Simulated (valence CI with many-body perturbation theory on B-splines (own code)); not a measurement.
# E1 line list for Fr⁵⁴⁺

Level of theory: configuration interaction combined with many-body perturbation theory (CI+MBPT): five valence electrons over a frozen Dirac-Fock core [Ar] 3d10, radial functions for each j: 9 s, 9 p, 8 d, 6 f, 3 g, 1 h, with the one-electron correlation potential Σ1 (screened to all orders), the two-electron term Σ2, the three-electron term Σ3, Breit, model QED; selected single and double excitations, second order for the rest (own B-spline code, finite nucleus).

No measured spectrum was set against this ion. As an estimate, large intervals hold to a few tenths of a per cent, small ones and those within an open d or f shell to about a per cent. Among the levels kept, up to 340 cm⁻¹ of a level comes from second order outside the variational space, and about a tenth of that is noise between levels of different J, which matters for small intervals.

Lines 51 to 100 of 199 in falling wavelength, among levels below 48.529 Ry, chosen from the strongest by gf and those to the six lowest levels. Wavelengths and rates use the calculated energies. Electric multipoles are in the length gauge, E1 and E2 with the static RPA response of the core. Weak lines are less certain than strong ones. Lines between different terms over intervals too small for the method are left out, as are lines whose strength nearly cancels. The highest levels of a list are the least certain.

Levels are named by their leading jj configuration (3d3/2^4 stands for four electrons in 3d with j = 3/2), which in mixed levels can hold well under half, so a name can repeat and another be missing. Letters in brackets count levels of one name in rising energy.

| λ vac (Å) | Upper | Lower | A (s⁻¹) | S (a.u.) with core polarisation | S without |
| --- | --- | --- | --- | --- | --- |
| 84.77 | (4s 4p1/2^2 4p3/2 4d5/2) J=5/2 [b] | (4s^2 4p1/2 4p3/2 4d5/2) J=5/2 [b] | 1.82e+10 | 3.28e-02 | 3.46e-02 |
| 83.53 | (4s 4p1/2^2 4p3/2^2) J=3/2 | (4s^2 4p1/2 4p3/2^2) J=5/2 | 6.07e+10 | 6.98e-02 | 7.36e-02 |
| 83.50 | (4s 4p1/2 4p3/2^3) J=1/2 | (4s^2 4p3/2^3) J=3/2 | 4.79e+10 | 2.75e-02 | 2.90e-02 |
| 83.11 | (4s 4p1/2^2 4p3/2 4d3/2) J=3/2 [b] | (4s^2 4p1/2 4p3/2 4d3/2) J=1/2 [a] | 8.39e+09 | 9.51e-03 | 1.00e-02 |
| 83.05 | (4s 4p1/2^2 4p3/2 4d3/2) J=3/2 [b] | (4s^2 4p1/2 4p3/2 4d3/2) J=3/2 [a] | 4.17e+09 | 4.72e-03 | 4.98e-03 |
| 82.92 | (4s 4p1/2^2 4p3/2 4d5/2) J=7/2 [a] | (4s^2 4p1/2 4p3/2 4d5/2) J=7/2 [a] | 7.74e+09 | 1.74e-02 | 1.84e-02 |
| 82.76 | (4s 4p1/2 4p3/2^3) J=3/2 [b] | (4s^2 4p3/2^3) J=3/2 | 3.46e+10 | 3.87e-02 | 4.09e-02 |
| 82.53 | (4s 4p1/2^2 4p3/2 4d3/2) J=3/2 [b] | (4s^2 4p1/2 4p3/2 4d3/2) J=5/2 [a] | 3.17e+10 | 3.51e-02 | 3.70e-02 |
| 82.39 | (4s 4p1/2^2 4p3/2 4d5/2) J=7/2 [b] | (4s^2 4p1/2 4p3/2 4d5/2) J=9/2 | 4.13e+10 | 9.11e-02 | 9.61e-02 |
| 81.81 | (4s 4p1/2^2 4p3/2 4d3/2) J=5/2 [b] | (4s^2 4p1/2 4p3/2 4d3/2) J=7/2 | 5.84e+10 | 9.46e-02 | 9.98e-02 |
| 80.91 | (4s 4p1/2^2 4p3/2^2) J=1/2 | (4s^2 4p1/2 4p3/2^2) J=3/2 | 1.99e+08 | 1.04e-04 | 1.08e-04 |
| 79.88 | (4s 4p1/2^2 4p3/2^2) J=3/2 | (4s^2 4p1/2 4p3/2^2) J=3/2 | 2.01e+10 | 2.02e-02 | 2.13e-02 |
| 79.13 | (4s 4p1/2^2 4p3/2 4d5/2) J=3/2 [b] | (4s^2 4p1/2 4p3/2 4d5/2) J=5/2 [a] | 1.30e+10 | 1.27e-02 | 1.34e-02 |
| 78.76 | (4s 4p1/2^2 4p3/2 4d3/2) J=1/2 [b] | (4s^2 4p1/2 4p3/2 4d3/2) J=1/2 [a] | 9.90e+09 | 4.78e-03 | 5.03e-03 |
| 78.71 | (4s 4p1/2^2 4p3/2 4d3/2) J=1/2 [b] | (4s^2 4p1/2 4p3/2 4d3/2) J=3/2 [a] | 4.47e+10 | 2.15e-02 | 2.27e-02 |
| 78.64 | (4s 4p1/2^2 4p3/2 4d3/2) J=5/2 [b] | (4s^2 4p1/2 4p3/2 4d3/2) J=3/2 [a] | 5.05e+09 | 7.27e-03 | 7.66e-03 |
| 78.35 | (4s 4p1/2^2 4p3/2 4d5/2) J=7/2 [b] | (4s^2 4p1/2 4p3/2 4d5/2) J=7/2 [a] | 1.87e+10 | 3.55e-02 | 3.74e-02 |
| 76.42 | (4s 4p1/2^2 4p3/2 4d5/2) J=5/2 [b] | (4s^2 4p1/2 4p3/2 4d5/2) J=3/2 [a] | 4.48e+09 | 5.93e-03 | 6.24e-03 |
| 70.04 | (4s 4p1/2^2 4p3/2 4d3/2) J=5/2 [a] | (4s 4p1/2^2 4p3/2^2) J=3/2 | 7.34e+09 | 7.47e-03 | 7.88e-03 |
| 69.71 | (4s 4p1/2^2 4p3/2 4d3/2) J=3/2 [a] | (4s 4p1/2^2 4p3/2^2) J=3/2 | 6.27e+09 | 4.20e-03 | 4.41e-03 |
| 69.60 | (4s 4p1/2^2 4p3/2 4d3/2) J=1/2 [a] | (4s 4p1/2^2 4p3/2^2) J=3/2 | 1.39e+10 | 4.64e-03 | 4.86e-03 |
| 69.40 | (4s^2 4p1/2 4d3/2^2) J=5/2 | (4s^2 4p1/2 4p3/2 4d3/2) J=3/2 [b] | 4.39e+09 | 4.34e-03 | 4.56e-03 |
| 68.94 | (4s 4p1/2^2 4p3/2 4d3/2) J=3/2 [a] | (4s 4p1/2^2 4p3/2^2) J=1/2 | 9.27e+09 | 6.00e-03 | 6.30e-03 |
| 68.84 | (4s 4p1/2^2 4p3/2 4d3/2) J=1/2 [a] | (4s 4p1/2^2 4p3/2^2) J=1/2 | 8.70e+09 | 2.80e-03 | 2.94e-03 |
| 68.49 | (4s^2 4p1/2 4d3/2^2) J=5/2 | (4s^2 4p1/2 4p3/2 4d3/2) J=5/2 [b] | 1.03e+10 | 9.81e-03 | 1.03e-02 |
| 66.82 | (4s^2 4p1/2 4p3/2 4d3/2) J=3/2 [a] | (4s^2 4p1/2 4p3/2^2) J=1/2 | 7.15e+09 | 4.21e-03 | 4.41e-03 |
| 66.79 | (4s^2 4p1/2 4p3/2 4d3/2) J=1/2 [a] | (4s^2 4p1/2 4p3/2^2) J=1/2 | 6.48e+09 | 1.91e-03 | 2.00e-03 |
| 64.14 | (4s^2 4p1/2 4p3/2 4d3/2) J=5/2 [a] | (4s^2 4p1/2 4p3/2^2) J=5/2 | 1.79e+10 | 1.40e-02 | 1.47e-02 |
| 63.82 | (4s^2 4p1/2 4p3/2 4d3/2) J=3/2 [a] | (4s^2 4p1/2 4p3/2^2) J=5/2 | 2.01e+10 | 1.03e-02 | 1.08e-02 |
| 63.55 | (4s 4p1/2^2 4p3/2 4d3/2) J=3/2 [b] | (4s 4p1/2^2 4p3/2^2) J=3/2 | 2.42e+10 | 1.23e-02 | 1.29e-02 |
| 62.91 | (4s 4p1/2^2 4p3/2 4d3/2) J=3/2 [b] | (4s 4p1/2^2 4p3/2^2) J=1/2 | 7.77e+09 | 3.82e-03 | 4.02e-03 |
| 62.57 | (4s 4p1/2^2 4p3/2 4d3/2) J=5/2 [a] | (4s 4p1/2^2 4p3/2^2) J=5/2 | 2.22e+10 | 1.61e-02 | 1.68e-02 |
| 62.31 | (4s 4p1/2^2 4p3/2 4d3/2) J=3/2 [a] | (4s 4p1/2^2 4p3/2^2) J=5/2 | 4.17e+10 | 1.99e-02 | 2.09e-02 |
| 62.17 | (4s^2 4p3/2^3) J=3/2 | (4s^2 4p1/2^2 4d5/2) J=5/2 | 3.19e+06 | 1.51e-06 | 1.58e-06 |
| 62.12 | (4s^2 4p1/2 4d3/2^2) J=5/2 | (4s^2 4p1/2 4p3/2 4d3/2) J=7/2 | 5.16e+09 | 3.66e-03 | 3.81e-03 |
| 62.05 | (4s^2 4p1/2 4d3/2^2) J=1/2 | (4s^2 4p1/2 4p3/2 4d3/2) J=1/2 [b] | 2.41e+10 | 5.68e-03 | 5.97e-03 |
| 61.97 | (4s^2 4p1/2 4p3/2 4d3/2) J=5/2 [a] | (4s^2 4p1/2 4p3/2^2) J=3/2 | 1.76e+07 | 1.24e-05 | 1.26e-05 |
| 61.88 | (4s^2 4p1/2 4p3/2 4d3/2) J=7/2 | (4s^2 4p1/2 4p3/2^2) J=5/2 | 3.35e+09 | 3.13e-03 | 3.29e-03 |
| 61.71 | (4s^2 4p1/2 4d3/2^2) J=1/2 | (4s^2 4p1/2 4p3/2 4d3/2) J=3/2 [b] | 1.09e+10 | 2.53e-03 | 2.64e-03 |
| 61.67 | (4s^2 4p1/2 4p3/2 4d3/2) J=3/2 [a] | (4s^2 4p1/2 4p3/2^2) J=3/2 | 1.17e+10 | 5.41e-03 | 5.66e-03 |
| 61.64 | (4s^2 4p1/2 4p3/2 4d3/2) J=1/2 [a] | (4s^2 4p1/2 4p3/2^2) J=3/2 | 1.40e+10 | 3.24e-03 | 3.40e-03 |
| 61.58 | (4s^2 4p1/2^2 4d3/2) J=3/2 | (4s^2 4p1/2^2 4p3/2) J=3/2 | 3.47e+10 | 1.60e-02 | 1.68e-02 |
| 60.97 | (4s 4p1/2^2 4p3/2 4d3/2) J=1/2 [b] | (4s 4p1/2^2 4p3/2^2) J=3/2 | 2.78e+10 | 6.22e-03 | 6.52e-03 |
| 60.93 | (4s 4p1/2^2 4p3/2 4d3/2) J=5/2 [b] | (4s 4p1/2^2 4p3/2^2) J=3/2 | 3.15e+09 | 2.11e-03 | 2.21e-03 |
| 60.51 | (4s 4p1/2^2 4p3/2 4d3/2) J=7/2 | (4s 4p1/2^2 4p3/2^2) J=5/2 | 3.97e+09 | 3.47e-03 | 3.66e-03 |
| 60.39 | (4s^2 4p1/2 4d3/2^2) J=3/2 | (4s^2 4p1/2 4p3/2 4d3/2) J=1/2 [b] | 7.87e+09 | 3.42e-03 | 3.58e-03 |
| 60.38 | (4s 4p1/2^2 4p3/2 4d3/2) J=1/2 [b] | (4s 4p1/2^2 4p3/2^2) J=1/2 | 1.46e+10 | 3.17e-03 | 3.31e-03 |
| 60.28 | (4s^2 4p1/2 4d3/2^2) J=5/2 | (4s^2 4p1/2 4p3/2 4d3/2) J=3/2 [a] | 1.59e+10 | 1.03e-02 | 1.08e-02 |
| 60.06 | (4s^2 4p1/2 4d3/2^2) J=3/2 | (4s^2 4p1/2 4p3/2 4d3/2) J=3/2 [b] | 1.18e+10 | 5.06e-03 | 5.29e-03 |
| 60.00 | (4s^2 4p1/2 4d3/2^2) J=5/2 | (4s^2 4p1/2 4p3/2 4d3/2) J=5/2 [a] | 1.77e+10 | 1.13e-02 | 1.19e-02 |

Run time: the run behind this needed 3.9 min of wall time on one thread of Arm Neoverse V1. The host was shared, so the time is rough.
